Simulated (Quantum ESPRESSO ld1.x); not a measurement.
Task: The aim is neutral radium in [Rn] 7s2. This ld1.x (Quantum ESPRESSO 7.5) run was made with `OMP_NUM_THREADS=1 ld1.x < ld1.in > ld1.out`. Can the result be used? Name any fault.

```
 &input
    zed=88.0,
    iswitch=1,
    rel=1,
    dft='PZ',
    config='[Rn] 7s2',
    verbosity='high',
    beta=0.95,
    prefix='ld1',
    max_out_wfc=37,
    file_charge='ld1.rho',
 /
```

Output (excerpt):

```
     Program LD1 v.7.5 starts

     --------------------------- All-electron run ----------------------------

     scalar relativistic calculation

     atomic number is 88.00
     dft =PZ   lsd =0 sic =0 latt =0  beta=0.95 tr2=1.0E-14
     Exchange-correlation= PZ
                           (   1   1   0   0   0   0   0)
     mesh =2137 r(mesh) = 100.55081 a.u. xmin = -8.00 dx = 0.00800
     1 Ry =  13.60569312 eV, c = 137.03599908

     n l     nl                  e(Ry)          e(Ha)          e(eV)
     1 0     1S 1( 2.00)   -7656.003618470   -3828.001809235-104165.2357814
     2 0     2S 1( 2.00)   -1407.087946058    -703.543973029 -19144.4067911
     2 1     2P 1( 6.00)   -1185.493070955    -592.746535477 -16129.4549228
     3 0     3S 1( 2.00)    -349.006729192    -174.503364596  -4748.4784552
     3 1     3P 1( 6.00)    -286.793016340    -143.396508170  -3902.0177701
     4 0     4S 1( 2.00)     -85.560526533     -42.780263266  -1164.1102674
     4 1     4P 1( 6.00)     -65.210150018     -32.605075009   -887.2292897
     3 2     3D 1(10.00)    -229.158387859    -114.579193929  -3117.8587018
     5 0     5S 1( 2.00)     -17.827371819      -8.913685910   -242.5537502
     5 1     5P 1( 6.00)     -11.730487571      -5.865243785   -159.6014141
     4 2     4D 1(10.00)     -43.515759799     -21.757879900   -592.0620738
     6 0     6S 1( 2.00)      -2.585936523      -1.292968261    -35.1834588
     5 2     5D 1(10.00)      -5.089707986      -2.544853993    -69.2490049
     4 3     4F 1(14.00)     -20.050527891     -10.025263946   -272.8013294
     6 1     6P 1( 6.00)      -1.227589747      -0.613794874    -16.7022094
     7 0     7S 1( 2.00)      -0.251729268      -0.125864634     -3.4249512

     final scf error:  2.0E-16 reached in  13 iterations

     Etot =  -49923.083000 Ry,  -24961.541500 Ha, -679238.147053 eV

     Ekin =   57747.472282 Ry,   28873.736141 Ha,  785694.386502 eV
     Encl = -125626.572512 Ry,  -62813.286256 Ha,-1709236.593686 eV
     Eh   =   18803.193110 Ry,    9401.596555 Ha,  255830.475191 eV
     Exc  =    -847.175881 Ry,    -423.587941 Ha,  -11526.415060 eV
```

Result: Yes, it can be used (harmless). The line at issue: beta=0.95. The Broyden-type mixing copes: 13 iterations against 29, same energy.

Timing: two timed runs behind this took 1.2 s of wall time each, on one thread (processor not recorded).
